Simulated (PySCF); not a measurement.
Several molecules and their computed UV-vis stick spectra, shuffled. Method: PySCF, TDDFT CAM-B3LYP/def2-SVPD, vertical, gas phase, core orbitals frozen in the response. Geometries: GFN2-xTB; one conformer of each isolated species. Triplets are in the Tamm–Dancoff approximation.

A. `p1c(pcc(C)c1)[SiH3]`
B. `C=CC([SiH3])[SiH3]`
C. `[SiH2](S)C=C`
D. `C[SiH]1C[SiH2]C1`
E. `c1([SiH3])pccc(C)p1`

Lowest singlet levels (six at most, fewer where fewer were computed) with oscillator strengths:

1. 303 nm (f 0.021); 295 nm (f 0.003); 293 nm (f 0.014); 272 nm (f 0.066); 252 nm (f 0.001); 251 nm (f 0.006); T1 2.78 eV
2. 303 nm (f 0.016); 295 nm (f 0.004); 291 nm (f 0.000); 266 nm (f 0.018); 250 nm (f 0.000); 242 nm (f 0.007); T1 2.88 eV
3. 186 nm (f 0.001); 171 nm (f 0.008); 168 nm (f 0.001); 167 nm (f 0.000); 162 nm (f 0.003); 162 nm (f 0.278); T1 6.42 eV
4. 188 nm (f 0.377); 186 nm (f 0.000); 170 nm (f 0.029); 167 nm (f 0.053); 164 nm (f 0.088); 163 nm (f 0.039); T1 4.22 eV
5. 210 nm (f 0.034); 200 nm (f 0.004); 184 nm (f 0.023); 177 nm (f 0.002); 175 nm (f 0.054); 173 nm (f 0.469); T1 4.32 eV

Question: Which spectrum belongs to which structure?

Answer: 1 = E, 2 = A, 3 = D, 4 = B, 5 = C.
- A: S1 at 4.09 eV, HOMO-1→LUMO (97%); Löwdin shares by element: HOMO carbon 44% or more, phosphorus 37% (atoms not listed hold the other 20%); LUMO phosphorus 41%, carbon 34% or more (atoms not listed hold the other 25%); HOMO -8.39 and LUMO -1.06 eV.
- B: S1 at 6.58 eV, HOMO→LUMO (94%); Löwdin shares by element: HOMO carbon 74%, silicon 6% or more (atoms not listed hold the other 19%); LUMO carbon 51% or more, silicon 16% (atoms not listed hold the other 33%); HOMO -8.39 and LUMO 0.99 eV; point group Cs, 1 of its 6 listed states under f = 0.0005.
- C: S1 at 5.90 eV, HOMO→LUMO (87%); Löwdin shares by element: HOMO sulfur 74%, silicon 9%, hydrogen 6% or more; LUMO carbon 56%, silicon 13%, sulfur 13% (atoms not listed hold the other 19%); HOMO -8.58 and LUMO 0.32 eV.
- D: S1 at 6.66 eV, HOMO→LUMO (94%); Löwdin shares by element: HOMO carbon 38% or more, silicon 31% (atoms not listed hold the other 31%); LUMO silicon 33%, carbon 24% or more (atoms not listed hold the other 43%); HOMO -8.96 and LUMO 1.02 eV; point group Cs, 1 of its 6 listed states under f = 0.0005.
- E: S1 at 4.10 eV, HOMO→LUMO+1 (65%), HOMO-2→LUMO (26%); Löwdin shares by element: HOMO carbon 38% or more, phosphorus 37% (atoms not listed hold the other 25%); LUMO phosphorus 39%, carbon 35% or more (atoms not listed hold the other 25%); HOMO -8.14 and LUMO -0.99 eV.
B and D have S1 within 0.08 eV of each other; their strongest listed levels stand at 6.58 eV (f 0.377) and 7.68 eV (f 0.278).
A and E have S1 within 0.01 eV of each other; their strongest listed levels stand at 4.67 eV (f 0.018) and 4.55 eV (f 0.066).

Time and hardware: 5 timed runs behind this (TDDFT CAM-B3LYP/def2-SVPD; inputs of 10 to 16 atoms) needed 13 s to 2.3 min of wall time each (median 26 s), on one thread of Intel Xeon 6975P-C (where recorded). Some hosts were shared, so the times are rough.
